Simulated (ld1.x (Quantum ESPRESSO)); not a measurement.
**Configuration tests for Po (TM)**

- Element: polonium
- Generator: ld1.x (Quantum ESPRESSO) 7.5
- Type: norm-conserving Troullier–Martins (Kleinman–Bylander form)
- Functional: PW91
- Relativity: scalar-relativistic
- Frozen core: [Xe] 4f14
- Valence charge: 16
- Reference configuration: 5d10 6s2 6p2 (charge +2)
- Partial waves: 6p (bound): rc 2.20 bohr; 5d (bound): rc 1.65 bohr; 6s (bound): rc 1.35 bohr
- Local potential: the s channel
- Core correction: a·sin(br)/r model core, default radius (core density twice the valence density)

Energies are relative to the spin-unpolarised reference configuration 5d10 6s2 6p2; without spin polarisation the order of configurations can differ from experiment.

| valence configuration | charge | ΔE all-electron (eV) | error AE − PS (meV) |
| --- | --- | --- | --- |
| 5d10 6s2 6p4 | 0 | -26.340 | +17 |
| 5d10 6s2 6p3 | +1 | -17.071 | +9.6 |
| 5d10 6s2 6p1 | +3 | 25.599 | -12 |
| 5d9 6s2 6p5 | 0 | 2.998 | -263 |
| 5d10 6s2 6p0 | +4 | 60.300 | -27 |
| 5d10 6s2 6p4.3 | -0.3 | -27.740 | +18 |

What are ΔE and the potential's error for 5d10 6s0 6p6?

ΔE = -3.053 eV all-electron; the error (AE − PS) is -165 meV.

Levels in the configuration 5d10 6s2 6p1:

```
level  all-electron (eV)  pseudo (eV)
   5d            -62.157      -62.013
   6s            -43.755      -43.718
   6p            -30.077      -30.074
```

Time and hardware: the calculation behind this took 2.9 s of wall time on one thread (processor not recorded).
